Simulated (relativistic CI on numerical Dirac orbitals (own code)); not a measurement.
## Slater and spin-orbit integrals, Sg52+

Computed by Dirac-Coulomb-Breit CI, orbitals from a KLI potential per configuration, QED by a radiative potential, unscaled Slater integrals (own radial code, finite nucleus).

Slater integrals F^k, G^k are unscaled and averaged over j, outside the closed core [Ar] 3d10 4d10; ζ comes from projecting the Hamiltonian with its Breit term on Σ l·s of the shell.

- 4s²4p⁶4f⁸: F^2(4f,4f) = 422100, F^4(4f,4f) = 276700, F^6(4f,4f) = 202880, ζ(4f) = 69776 cm⁻¹; <r>(4f) = 0.2517, <r^2>(4f) = 0.07202 (bohr units).
- 4s²4p⁶4f⁷5s: F^2(4f,4f) = 424450, F^4(4f,4f) = 278330, F^6(4f,4f) = 204100, ζ(4f) = 70676, G^3(4f,5s) = 58354 cm⁻¹; <r>(4f) = 0.2505, <r^2>(4f) = 0.07133, <r>(5s) = 0.4404, <r^2>(5s) = 0.2169 (bohr units).
- 4s²4p⁵4f⁹: ζ(4p) = 3.1088e+06, F^2(4f,4f) = 421610, F^4(4f,4f) = 276360, F^6(4f,4f) = 202610, F^2(4p,4f) = 380770, G^2(4p,4f) = 301770, G^4(4p,4f) = 221160, ζ(4f) = 69234 cm⁻¹; <r>(4p) = 0.2644, <r^2>(4p) = 0.07977, <r>(4f) = 0.252, <r^2>(4f) = 0.07217 (bohr units).

Averages of the first 5 configurations, taken without configuration mixing, which lowers the lowest level and can move excited configurations by several eV; other configurations of the list can lie among them:

```
Configuration  Parity  States  Average energy above the lowest level (eV)
    4s²4p⁶4f⁸    even    3003                                        91.7
  4s²4p⁶4f⁷5s     odd    6864                                       590.3
    4s²4p⁵4f⁹    even   12012                                      1162.6
     4s4p⁶4f⁹     odd    4004                                      1769.6
     4p⁶4f⁹5s     odd    4004                                      3952.8
```

The calculation behind this took 2.5 s of wall time on one thread (processor not recorded).
